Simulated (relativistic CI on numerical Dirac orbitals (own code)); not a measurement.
Np: q coefficients

Calculated at this level of theory: Dirac-Coulomb-Breit CI, KLI orbitals optimised for each configuration, valence Slater integrals scaled by 0.85, P86 correlation energy added to each configuration, derivatives by finite differences, QED left out (own radial code, finite nucleus).

Configurations in the expansion (outside the closed core [Rn] 7s2): 5f⁴6d, 5f⁵, 5f³8s². The list is cut by size and lacks configurations that can hold low levels.

With x = (α/α₀)² − 1 an excitation energy changes as ω = ω₀ + qx; K = 2q/ω₀ is the relative enhancement. Terms are leading LS components, so labels can repeat.

Lowest level 5f⁴6d ⁶L11/2.

```csv
Level,ω₀ (cm⁻¹),q (cm⁻¹)
5f⁴6d ⁶K9/2,2456.0,340.4
5f⁴6d ⁶L13/2,3137.9,2263
5f⁴6d ⁶K11/2,5236.6,2345
5f⁴6d ⁶I7/2,5855.5,1458
5f⁴6d ⁶L15/2,6309.7,4378
5f⁴6d ⁶G5/2,6898.7,-309.4
5f⁴6d ⁶G3/2,7330.6,783.6
5f⁴6d ⁶K13/2,7809.5,3536
5f⁴6d ⁶I9/2,8360.1,2745
5f⁴6d ⁴H7/2,8388.3,1104
5f⁴6d ⁶H5/2,9053.5,753.4
5f⁴6d ⁴H9/2,9314.6,1496
5f⁴6d ⁶L17/2,9335.0,5820
5f⁴6d ⁶K15/2,10316.6,4629
5f⁴6d ⁶I11/2,10343.0,1958
5f⁴6d ⁶G7/2,10440.1,2636
5f⁴6d ⁴L13/2,10637.1,2006
5f⁴6d ⁶I11/2,11117.5,2586
5f⁴6d ⁶H7/2,11675.0,1665
5f⁴6d ⁴G5/2,12098.3,3180
5f⁴6d ⁶L19/2,12207.4,6685
5f⁴6d ⁶K17/2,12620.5,5056
5f⁴6d ⁶G9/2,12668.4,4196
```

Correlation outside the listed configurations is missing or only estimated: errors of thousands of cm⁻¹ between configurations and terms are usual at this charge. Rates and lifetimes follow the computed energies and can be off by large factors. The fine structure of a lone outer electron comes out too small, for d and f at times inverted, and misplaced configurations move strength between like terms.

(1) Which transition from the lowest level has the largest |K|?

Results:

(1) 5f⁴6d ⁶L13/2 at 3137.9 cm⁻¹, K = 1.44.
